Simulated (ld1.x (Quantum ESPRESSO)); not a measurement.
## Cutoff test, niobium, TM semilocal

ld1.x (Quantum ESPRESSO) 7.5 input, shortened:

```
&input
   title='Nb', zed=41., rel=1, dft='REVPBE', iswitch=3,
   config='[Kr] 4d4 5s1 5p0'
 /
 &inputp
   pseudotype=1, tm=.true., lloc=1,
   nlcc=.true., rcore=0.58
 /
3
4S  1  0   2.00   0.00  1.65  1.65  0.0
4D  3  2   4.00   0.00  1.55  1.55  0.0
4P  2  1   6.00   0.00  1.35  1.35  0.0
 &test
   configts(1)='4s2 4p6 4d4 5s1 5p0'
 /
```

Occupied shells without a wave of their own: 5s. They enter only through the test configuration that unscreens the potential, and ld1.x also counts them in the model core charge.

The pseudo-atom Hamiltonian at the reference potential is diagonalised in spherical Bessel functions j_l(qr) that vanish at 20 bohr, with q² up to the cutoff. All-electron valence levels (Ry): 4s -4.2884, 5s -0.2870, 4d -0.2197, 4p -2.5345, 5p -0.0791.

Question: How do the lowest levels (Ry) of each channel move with the cutoff, and are there ghosts?

Answer:

```
cutoff (Ry)     s #1     s #2     s #3     d #1     p #1     p #2    p #3  Σ f·Δε (mRy)
          8  -4.1316  -0.3052  -0.0045  -0.0092  -2.0820  -0.0568  0.0540        3887.9
         12  -4.1448  -0.3131  -0.0057  -0.0794  -2.4026  -0.0718  0.0472        1649.3
         18  -4.2246  -0.3147  -0.0058  -0.1632  -2.4848  -0.0776  0.0450         659.2
         25  -4.2699  -0.3185  -0.0063  -0.1992  -2.4888  -0.0779  0.0449         397.0
         35  -4.2813  -0.3216  -0.0066  -0.2169  -2.5136  -0.0786  0.0446         151.6
         45  -4.2831  -0.3218  -0.0067  -0.2194  -2.5290  -0.0793  0.0444          45.4
         55  -4.2868  -0.3219  -0.0067  -0.2197  -2.5327  -0.0795  0.0443          14.4
         70  -4.2882  -0.3221  -0.0067  -0.2197  -2.5332  -0.0796  0.0443           8.9
         90  -4.2882  -0.3222  -0.0067  -0.2197  -2.5339  -0.0796  0.0443           4.1
        110  -4.2884  -0.3222  -0.0067  -0.2197  -2.5345  -0.0796  0.0442           0.5
        140  -4.2884  -0.3222  -0.0067  -0.2197  -2.5345  -0.0796  0.0442           0.3
        400  -4.2884  -0.3222  -0.0067  -0.2197  -2.5345  -0.0796  0.0442           0.0
```

Result: no extra level below or beside the all-electron valence levels (s, d, p tested); the semilocal form is local in each channel, so this says nothing of the separable form that plane-wave codes build from it; 10 mRy is reached at 70 Ry and 1 mRy at 110 Ry.

The potential misses its own reference levels by up to 0.5 eV. ld1.x takes every shell without a wave as core, so the model core holds the 5s electrons as well and exchange and correlation see them twice. This cancels in the reference configuration, but the file is broken for other ones, and its errors say nothing about a proper core correction. Its largest configuration-test error is -1741 meV.

Timing: the calculation behind this took 1.2 s on one thread (processor not recorded).
